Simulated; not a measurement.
Species: neutral oganesson. Configuration: [Rn] 5f14 6d10 7s2 7p6 (a chosen configuration; the ground configuration is not known).

All-electron calculation, scalar-relativistic Kohn-Sham, SCAN, spin-polarised, spherical densities, finite nucleus; meta-GGA in the generalised Kohn-Sham scheme; Fermi nuclear charge, rms radius 6.14 fm (estimated from 0.836 A^(1/3) + 0.57 fm). Program: a radial shooting solver on a logarithmic mesh with Libxc functionals.

Energy parts (eV):
total: -1473915.38
kinetic: 2057059.11
electron-nucleus: -4022790.24
Hartree: 512399.06
exchange-correlation: -20583.31

Orbitals (lengths in bohr, moments of r in powers of bohr; <r^-3> diverges for s and p1/2):
[
 {"orbital": "1s", "occ.": "2", "eigenvalue (eV)": "-222899.9", "<1/r>": "217.4", "<r^-3>": "-"},
 {"orbital": "2s", "occ.": "2", "eigenvalue (eV)": "-46723.03", "<1/r>": "51.24", "<r^-3>": "-"},
 {"orbital": "2p", "occ.": "6", "eigenvalue (eV)": "-33598.48", "<1/r>": "33.79", "<r^-3>": "151100"},
 {"orbital": "3s", "occ.": "2", "eigenvalue (eV)": "-12719.82", "<1/r>": "17.91", "<r^-3>": "-"},
 {"orbital": "3p", "occ.": "6", "eigenvalue (eV)": "-9239.808", "<1/r>": "13.27", "<r^-3>": "40780"},
 {"orbital": "3d", "occ.": "10", "eigenvalue (eV)": "-7360.282", "<1/r>": "11.78", "<r^-3>": "3266"},
 {"orbital": "4s", "occ.": "2", "eigenvalue (eV)": "-3757.539", "<1/r>": "7.757", "<r^-3>": "-"},
 {"orbital": "4p", "occ.": "6", "eigenvalue (eV)": "-2634.048", "<1/r>": "6.076", "<r^-3>": "12130"},
 {"orbital": "4d", "occ.": "10", "eigenvalue (eV)": "-1918.049", "<1/r>": "5.393", "<r^-3>": "924.0"},
 {"orbital": "4f", "occ.": "14", "eigenvalue (eV)": "-1285.307", "<1/r>": "5.006", "<r^-3>": "216.2"},
 {"orbital": "5s", "occ.": "2", "eigenvalue (eV)": "-1040.319", "<1/r>": "3.683", "<r^-3>": "-"},
 {"orbital": "5p", "occ.": "6", "eigenvalue (eV)": "-662.7717", "<1/r>": "2.938", "<r^-3>": "3592"},
 {"orbital": "5d", "occ.": "10", "eigenvalue (eV)": "-395.5089", "<1/r>": "2.524", "<r^-3>": "248.3"},
 {"orbital": "5f", "occ.": "14", "eigenvalue (eV)": "-155.6640", "<1/r>": "2.116", "<r^-3>": "45.83"},
 {"orbital": "6s", "occ.": "2", "eigenvalue (eV)": "-220.8074", "<1/r>": "1.733", "<r^-3>": "-"},
 {"orbital": "6p", "occ.": "6", "eigenvalue (eV)": "-112.2580", "<1/r>": "1.322", "<r^-3>": "813.3"},
 {"orbital": "6d", "occ.": "10", "eigenvalue (eV)": "-36.4182", "<1/r>": "0.9975", "<r^-3>": "40.59"},
 {"orbital": "7s", "occ.": "2", "eigenvalue (eV)": "-27.7747", "<1/r>": "0.7201", "<r^-3>": "-"},
 {"orbital": "7p", "occ.": "6", "eigenvalue (eV)": "-7.4437", "<1/r>": "0.4690", "<r^-3>": "91.13"}
]

The highest occupied level is 7p at -7.444 eV. The density falls to 0.001 e/bohr^3 at r = 4.76 bohr. The electron density at the nucleus is 7.181e+07 e/bohr^3 (large components only). Summed over all electrons, <r^2> = 97.15 bohr^2, which gives a Langevin (diamagnetic) susceptibility term of -76.9 x 10^-6 cm^3/mol.

Timing: the calculation behind this took 0.31 s of wall time on one thread (processor not recorded).
